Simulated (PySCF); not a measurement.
# Vertical ionisation of several complexes

Computed with PySCF 2.14.0, PBE0, def2-SVP on the ligands and scalar-relativistic core potentials on the metal (def2; Stuttgart 1997 for actinides; CRENBL for Ra), no spin-orbit coupling, vacuum. One electron is taken off at the relaxed geometry; the lower of the one or two spin states computed is given. Charges are Mulliken's.

The compounds:

| compound | state | point group | M–first ligand (Å) |
| --- | --- | --- | --- |
| [Cm(CH3)2]+ | octet | C1 | 2.280 |
| [LaF2]+ | singlet | C2v | 2.061 |
| [PbH3(NH3)]+ | singlet | C3v | 1.737 |
| [Bi(NH2)2]+ | singlet | C2v | 2.057 |
| [Pb(OH)3]+ | singlet | C3h | 2.032 |
| [Ra(mal)]+ | singlet | C2v | 2.483 |

(1) Order them by vertical ionisation energy, lowest first.
A. [Bi(NH2)2]+
B. [LaF2]+
C. [Cm(CH3)2]+
D. [PbH3(NH3)]+
E. [Pb(OH)3]+
F. [Ra(mal)]+

(2) What are the other results?

One start shape was tried for each compound. Distances are means of the shortest metal–ligand contacts. Open shells may have lower solutions than those found. Ligands: mal malondialdehyde enolate. Where the spin on M lies well between 0 and 1 the hole is shared, which such functionals overdo.

## Answers

(1) F (12.24 eV), C (13.71 eV), A (14.44 eV), D (16.70 eV), E (17.23 eV), B (18.18 eV).

(2) 
```csv
compound,ionisation energy (eV),−ε(HOMO) (eV),state after,change of charge on M (e),spin on M after (e)
[Cm(CH3)2]+,13.71,11.65,nonet,0.27,7.29
[LaF2]+,18.18,15.58,doublet,0.39,-0.06
[PbH3(NH3)]+,16.70,14.36,doublet,0.31,0.26
[Bi(NH2)2]+,14.44,12.48,doublet,0.29,-0.39
[Pb(OH)3]+,17.23,15.05,doublet,0.19,-0.08
[Ra(mal)]+,12.24,10.21,doublet,0.18,0.00
```

Time and hardware: 18 timed runs behind this (inputs of 3 to 9 atoms) took 0.9 s to 5.7 min of wall time each (median 7 s), on 2 to 4 threads of various Arm Neoverse and Intel Xeon processors. The hosts were shared with other jobs, which can slow a run.
